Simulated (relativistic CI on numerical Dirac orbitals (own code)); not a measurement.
Computed by Dirac-Coulomb-Breit CI, KLI orbitals optimised for each configuration, model QED (radiative potential, 1s self-energy scaled to tabulated hydrogen-like ionisation energies), unscaled Slater integrals (own radial code, finite nucleus).

CI space (outside the closed core [Ar] 3d10): 4s²4p⁶4d⁹, 4s²4p⁶4d⁸4f, 4s²4p⁵4d¹⁰, 4s²4p⁵4d⁹4f, 4s4p⁶4d¹⁰, 4s4p⁶4d⁹4f, 4s²4p⁶4d⁸5s, 4s²4p⁶4d⁷4f5s, 4s²4p⁶4d⁸5p, 4s²4p⁵4d⁹5s, 4s²4p⁶4d⁸5f, 4s²4p⁶4d⁷5s5p, 4p⁶4d¹⁰4f, 4s²4p⁵4d⁹5d, 4s4p⁶4d⁹5s, 4s²4p⁶4d⁸6p, 4p⁶4d¹⁰5p, 4p⁶4d⁹4f², 4p⁶4d⁸4f³, 4p⁵4d¹⁰4f², 4p⁵4d⁹4f³, 4p⁶4d⁸4f²5s, 4p⁶4d¹⁰5s, 4p⁵4d¹⁰4f5s, 4p⁶4d⁹5s², 4p⁶4d⁸4f5s², 4p⁵4d¹⁰5s², 4p⁵4d⁹4f5s². Double excitations out of closed p, d and f shells are left out; levels of such configurations are missing from the list, as are those of other unlisted configurations, and high levels can miss mixing partners. These lack a partner that the ground configuration has and come out too high: 4s²4p⁶4d⁸5p, 4s²4p⁵4d⁹5s, 4s²4p⁶4d⁸5f, 4s²4p⁵4d⁹5d, 4s²4p⁶4d⁸6p.

At this charge energies of transitions that change n are usually good to better than 1 %, and those within a shell (Δn = 0) to a few per cent.

Outline of the computed level scheme of Fm LVI. Lowest level of each configuration: 4s²4p⁶4d⁹ ²D5/2 at 0.000 eV; 4s²4p⁶4d⁸4f ²F°5/2 at 317.180 eV; 4s²4p⁵4d¹⁰ ²P°3/2 at 376.973 eV.

Some strong electric-dipole decays among the lowest 45 levels: 4s²4p⁶4d⁸4f ²F°5/2 → 4s²4p⁶4d⁹ ²D5/2 (8.6e+11 s⁻¹); 4s²4p⁶4d⁸4f ²G°7/2 → 4s²4p⁶4d⁹ ²D5/2 (8.1e+11 s⁻¹); 4s²4p⁵4d¹⁰ ²P°3/2 → 4s²4p⁶4d⁹ ²D5/2 (6.2e+11 s⁻¹); 4s²4p⁶4d⁸4f ²D°3/2 → 4s²4p⁶4d⁹ ²D5/2 (6.3e+10 s⁻¹); 4s²4p⁶4d⁸4f ²F°7/2 → 4s²4p⁶4d⁹ ²D5/2 (2.1e+10 s⁻¹); 4s²4p⁵4d¹⁰ ²P°3/2 → 4s²4p⁶4d⁹ ²D3/2 (1.9e+10 s⁻¹); 4s²4p⁶4d⁸4f ⁴G°5/2 → 4s²4p⁶4d⁹ ²D5/2 (1.8e+10 s⁻¹); 4s²4p⁶4d⁸4f ⁴G°7/2 → 4s²4p⁶4d⁹ ²D5/2 (1.2e+10 s⁻¹).

LS names give the leading component of a level, which can be under half, so a name can repeat, a term be missing and a line seem to break the LS rules.

Timing: the run behind this took 13 s of wall time on one thread of Arm Neoverse N1. The host was shared, so the time is rough.
